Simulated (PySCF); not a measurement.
Two species compared at the same levels of theory.

First species: C7H7NS.
Z-matrix (Å and degrees, GFN2-xTB geometry), rows numbered from 1:
```
C 
N   1  1.2541
C   2  1.3840  1  123.44
C   3  1.3955  2  122.44  1    47.84
C   4  1.3829  3  119.86  2   175.83
C   5  1.3818  4  120.65  3     0.86
C   6  1.3912  5  119.52  4    -0.98
S   7  1.7685  6  118.20  5  -179.86
C   7  1.3834  6  120.49  5    -0.22
H   1  1.0939  2  124.72  3     4.32
H   1  1.0807  2  118.15  3  -177.03
H   4  1.0801  3  119.44  2    -2.39
H   5  1.0799  4  119.78  3  -179.50
H   6  1.0789  5  120.84  4   179.49
H   8  1.3317  7   96.04  6   178.43
H   9  1.0798  3  118.82  2     4.08
```

Second species: C5H7ClN2.
Z-matrix (Å and degrees, GFN2-xTB geometry), rows numbered from 1:
```
C 
C   1  1.4876
C   2  1.4047  1  128.87
N   3  1.3195  2  111.62  1   179.77
N   4  1.3278  3  106.51  2    -0.05
C   5  1.4336  4  121.51  3   179.96
C   5  1.3530  4  110.70  3    -0.02
Cl  7  1.7087  2  130.59  1     0.27
H   1  1.0899  2  110.53  3   -72.22
H   1  1.0873  2  110.16  3   167.79
H   1  1.0883  2  110.35  3    47.31
H   3  1.0713  2  128.02  1    -0.36
H   6  1.0876  5  107.32  4     1.81
H   6  1.0919  5  110.62  4  -117.86
H   6  1.0915  5  110.45  4   121.45
```

Levels: PBE0/def2-SVPD for dipole moment, HOMO energy, LUMO energy, HOMO–LUMO gap, static isotropic polarisability and electronic spatial extent ⟨r²⟩ about the centre of nuclear charge; TDDFT PBE0/def2-SVPD for lowest singlet excitation; TDA PBE0/def2-SVPD for lowest triplet excitation (Tamm–Dancoff); GFN2-xTB for rotational constant A and rotational constant C. Geometries: GFN2-xTB. All species are isolated and taken at one optimised geometry, non-relativistic unless stated; the electronic structure was computed with PySCF and density fitting.

The conformers computed, where there is a choice (atom-mapped SMILES and torsion angles):
- `[CH2:1]=[N:2][c:3]1[cH:4][cH:5][cH:6][c:7]([SH:8])[cH:9]1`: C1–N2–C3–C4 48°, H–S8–C7–C6 178°

Values for the first species:

```
Dipole moment                                                     : 2.03 D
HOMO energy                                                       : -6.41 eV
LUMO energy                                                       : -1.33 eV
HOMO–LUMO gap                                                     : 5.08 eV
Lowest singlet excitation                                         : 4.12 eV
Lowest triplet excitation (Tamm–Dancoff)                          : 3.24 eV
Static isotropic polarisability                                   : 114.3 au
Electronic spatial extent ⟨r²⟩ about the centre of nuclear charge : 1583 bohr²
Rotational constant A                                             : 3.039 GHz
Rotational constant C                                             : 0.686 GHz
```

(1) Estimate the same properties for the second species, and the change in each.

## Answers

(1) 
```json
{"property": "dipole moment", "first": "2.03 D", "second": "0.91 D", "second less first": "-1.12 D"}
{"property": "HOMO energy", "first": "-6.41 eV", "second": "-6.83 eV", "second less first": "-0.42 eV"}
{"property": "LUMO energy", "first": "-1.33 eV", "second": "0.31 eV", "second less first": "+1.64 eV"}
{"property": "HOMO–LUMO gap", "first": "5.08 eV", "second": "7.14 eV", "second less first": "+2.06 eV"}
{"property": "lowest singlet excitation", "first": "4.12 eV", "second": "6.07 eV", "second less first": "+1.95 eV"}
{"property": "lowest triplet excitation (Tamm–Dancoff)", "first": "3.24 eV", "second": "4.53 eV", "second less first": "+1.29 eV"}
{"property": "static isotropic polarisability", "first": "114.3 au", "second": "85.2 au", "second less first": "-29.1 au"}
{"property": "electronic spatial extent ⟨r²⟩ about the centre of nuclear charge", "first": "1583 bohr²", "second": "1104 bohr²", "second less first": "-479 bohr²"}
{"property": "rotational constant A", "first": "3.039 GHz", "second": "2.100 GHz", "second less first": "-0.939 GHz"}
{"property": "rotational constant C", "first": "0.686 GHz", "second": "1.037 GHz", "second less first": "+0.351 GHz"}
```

On the first: The dipole matches unit charges of opposite sign 0.42 Å apart (1 e·Å = 4.8032 D). S1 lies 0.96 eV below the HOMO–LUMO gap; its leading configuration is HOMO→LUMO, weight 0.61.

On the second: The 8 singlets span 6.07 to 7.04 eV, and their oscillator strengths add up to 0.21. S1 lies 1.07 eV below the HOMO–LUMO gap; its leading configuration is HOMO→LUMO+1, weight 0.88.

Of two timed runs behind this (TDDFT PBE0/def2-SVPD; inputs of 15 to 16 atoms), the shorter took 42 s of wall time and the longer 1.9 min, on one thread of Arm Neoverse V1 (where recorded). Some hosts were shared with other jobs, which can slow a run.
